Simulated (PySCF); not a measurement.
CH4Zn, singlet, at a GFN2-xTB geometry (such geometries of metal compounds can be far from the true shape), with bond 6-3 at 1.4 times its length.

PySCF was given this input:
```python
from pyscf import gto, scf, mcscf
import numpy

mol = gto.Mole()
mol.atom = '''
    Zn   -0.390010   -0.205606   -0.056510
    H    -1.729324   -0.942200   -0.251191
    C     1.370002    0.726254    0.198587
    H     1.850691    0.454272    1.135079
    H     1.277037    1.809194    0.208188
    H     2.366631    0.394656   -0.903048
'''
mol.basis = '6-31g*'
mol.charge = 0
mol.spin = 0
mol.verbose = 4
mol.build()

mf = scf.RHF(mol)
mf.kernel()
mc = mcscf.CASSCF(mf, 4, 2)
mc.fix_spin_(ss=0.0)
mc = mc.newton()
mc.kernel()
occ = numpy.linalg.eigvalsh(mc.fcisolver.make_rdm1(mc.ci, mc.ncas, mc.nelecas))[::-1]
ss = mc.fcisolver.spin_square(mc.ci, mc.ncas, mc.nelecas)[0]
print('natural occupations', occ.round(4), ' <S^2>', round(ss, 4))
```

Problem. What does this run give for the SCF-reference dipole moment, nuclear repulsion energy, natural occupations of the active orbitals, total energy, SCF-reference Mulliken (on the basis functions themselves) charges in atom order?

Solution. 
The SCF-reference dipole moment is 0.67 D, the nuclear repulsion energy is 85.2383 Eh and the natural occupations of the active orbitals is 1.97, 0.02, 0.00, 0.00. The total energy is -1817.610863 Ha and the SCF-reference Mulliken (on the basis functions themselves) charges in atom order is Zn1 0.57, H2 -0.17, C3 -0.79, H4 0.18, H5 0.18, H6 0.03.
